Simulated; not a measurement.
Values are calculated unless marked as measured or tabulated.
Rh IV, 42 electrons, occupied as [Kr] 4d6.

Code: a radial shooting solver on a logarithmic mesh with Libxc functionals. Model: Dirac Kohn-Sham, LDA (Slater exchange, Perdew-Wang correlation), spin-unpolarised, spherical densities, finite nucleus; open shells fill j = l - 1/2 first; Fermi nuclear charge, rms radius 4.4945 fm.

Energy parts (hartree):
| part | energy |
|---|---|
| total | -4778.13908 |
| kinetic | 4980.04222 |
| electron-nucleus | -11516.63203 |
| Hartree | 1891.41923 |
| exchange-correlation | -132.96851 |

Orbitals (lengths in bohr, moments of r in powers of bohr; <r^-3> diverges for s and p1/2):
orbital  occ.  eigenvalue (hartree)     <r^2>   <r^-3>   <1/r>      <r^4>  small-component weight
1s1/2       2             -846.4214  0.001441        -   47.00  5.385e-06                2.70e-02
2s1/2       2             -123.8753   0.02373        -   10.78  0.0009713                5.61e-03
2p1/2       2             -114.8691   0.01779        -   10.76  0.0006364                5.63e-03
2p3/2       4             -109.5631   0.01913     3018   10.17  0.0007246                5.42e-03
3s1/2       2             -23.22604    0.1752        -   3.738    0.04731                1.55e-03
3p1/2       2             -19.69731    0.1712        -   3.644    0.04751                1.49e-03
3p3/2       4             -18.78380    0.1807    527.3   3.500    0.05281                1.44e-03
3d3/2       4             -12.51112    0.1625    79.66   3.330    0.05010                1.33e-03
3d5/2       6             -12.33072    0.1654    75.38   3.292    0.05181                1.31e-03
4s1/2       2              -4.35144     1.070        -   1.423      1.718                3.87e-04
4p1/2       2              -3.26493     1.247        -   1.306      2.426                3.36e-04
4p3/2       4              -3.11522     1.318    86.49   1.262      2.709                3.21e-04
4d3/2       4              -1.46800     2.193    8.230  0.9735      8.513                2.03e-04
4d5/2       2              -1.44982     2.234    7.733  0.9630      8.835                1.99e-04
4f5/2       0              -0.35658     19.17  0.07107  0.3014      625.2                2.08e-05
4f7/2       0              -0.35651     19.18  0.07071  0.3012      626.0                2.08e-05
5s1/2       0              -1.10051     6.624        -  0.5350      63.34                7.61e-05
5p1/2       0              -0.84927     8.671        -  0.4660      109.8                6.05e-05
5p3/2       0              -0.82816     9.050    12.32  0.4553      119.4                5.86e-05
5d3/2       0              -0.48970     17.51    1.176  0.3347      454.4                3.69e-05
5d5/2       0              -0.48709     17.70    1.119  0.3330      464.2                3.67e-05

The highest occupied level is 4d5/2 at -39.452 eV. The electron density at the nucleus is 1.205e+05 e/bohr^3. Summed over all electrons, <r^2> = 26.37 bohr^2, which gives a Langevin (diamagnetic) susceptibility term of -20.9 x 10^-6 cm^3/mol.

Cost: the run behind this took 0.1 s of wall time on one thread (processor not recorded).
